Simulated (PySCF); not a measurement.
# Identify the compound

An unknown has the formula C₃H₈O₂Si. Its calculated NMR data are:

$^{1}$H NMR (400 MHz, computed): δ 6.32 (m, 1H), 5.19 (m, 1H), 5.18 (t, 1H), 5.13 (m, 1H), 1.70 (m, 2H), 1.61 (br s, 2H).

$^{13}$C{$^{1}$H} NMR (computed): δ 143.1 (CH), 118.6 (CH2), 30.4 (CH2).

PySCF calculation with PBE0/pcSseg-1 with gauge-including orbitals and GFN2-xTB geometry; single conformer, no solvent model, relativity neglected, rapidly exchanging positions averaged.

δ = σ(ref) − σ, references computed at the same level: $^{1}$H (31.72 ppm), $^{13}$C (186.93 ppm) vs TMS.

Task: Choose the structure that fits.
A. CO[SiH2]C(C)=O
B. C=CO[SiH2]OC
C. C=CC[SiH](O)O
D. C1CO[SiH2]OC1

Result: C. 

1. Rings plus π bonds: 1 (no ring in the answer).
2. 3 carbon signals for 3 carbons: no two carbons are equivalent.
3. Carbon types of the structure: 1 × CH, 2 × CH2, leaving 3 H on heteroatoms.
4. δC 143.1: alkene CH; an sp2 carbon of a C=C bond.
5. δC 118.6: terminal =CH2 carbon; the olefinic region.
6. δH 6.32: hydrogen on an alkene CH; a vinylic proton, deshielded by the sp2 carbon and the C=C anisotropy.
7. δH 5.19, 5.13: hydrogen on a terminal =CH2 carbon; olefinic region.
8. δH 1.70: hydrogen on an allylic sp3 CH2 bonded to Si; allylic position.

The others: C=CO[SiH2]OC has carbons computed at 148.6, 101.0, 50.1, with a different DEPT pattern; C1CO[SiH2]OC1 would give 2 carbon signals, not 3; CO[SiH2]C(C)=O would give 3 signals for carbon-bound and other non-exchanging H, not 5.

OH and NH positions are those of a molecule without intermolecular hydrogen bonds; in solution they move with solvent, concentration and temperature, and exchange usually removes their couplings. Shifts are as computed. Against solution values, carbons near 30 ppm lie about +3 ppm off and those near 130 ppm about +5 ppm (rms about the fit 2.1 ppm; single classes can miss by 10 ppm). Of 1328 compounds with measured shifts, 309 miss one by over three times the rms of a fit or turn the order of signals round; such compounds aren't used in these exercises. Signals without a measured value on file couldn't be tested in this way; 1H shifts scatter by 0.2 ppm about their fit, and single ones miss by 0.5 ppm. No couplings were computed; multiplicities are counted from neighbouring protons, with m where these are inequivalent, close in shift, in a saturated or five-membered ring or joined by F or P, and br s for small geminal =CH2 splittings.

Time and hardware: 4 timed runs behind this (PBE0/pcSseg-1 NMR shielding; inputs of 14 atoms) took 14 to 28 s of wall time each, on one thread of various Arm Neoverse processors (where recorded). Some hosts were shared with other jobs, which can slow a run.
